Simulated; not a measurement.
Values are calculated unless marked as measured or tabulated.
All-electron atom: Cr3+ in [Ar] 3d2 4p1 (not the ground configuration). Level of theory: non-relativistic Kohn-Sham, TPSS, spin-polarised, spherical densities, point nucleus; open shells are filled with parallel spins first; meta-GGA in the generalised Kohn-Sham scheme (a radial shooting solver on a logarithmic mesh with Libxc functionals).

Normalised radial functions P(r) = r R(r), r in bohr:

```
   r/bohr * 3p up (the largest magnitude, 1.09, reaches the edge; | marks zero)
 0.002097                             *
 0.002731                             *
 0.003556                             *
  0.00463                             *
 0.006029                             *
 0.007851                             *
  0.01022                             *
  0.01321                             |*
   0.0172                             |*
  0.02239                             |*
  0.02916                             | *
  0.03796                             |   *
  0.04943                             |    *
  0.06437                             |       *
  0.08382                             |         *
   0.1091                             |            *
   0.1421                             |             *
   0.1851                             |             *
    0.241                             |         *
   0.3113                             | *
   0.4053                    *        |
   0.5278         *                   |
   0.6872  *                          |
   0.8948  *                          |
    1.165        *                    |
    1.517                 *           |
    1.976                        *    |
    2.572                           * |
     3.35                             *
    4.362                             *
     5.68                             *
    7.396                             *
```

3p up: eigenvalue -93.722 eV, 1 radial node at r = 0.331 bohr, <r> = 0.921 bohr, 90 % of the charge inside 1.40 bohr.

The run behind this took 0.11 s of wall time on one thread (processor not recorded).
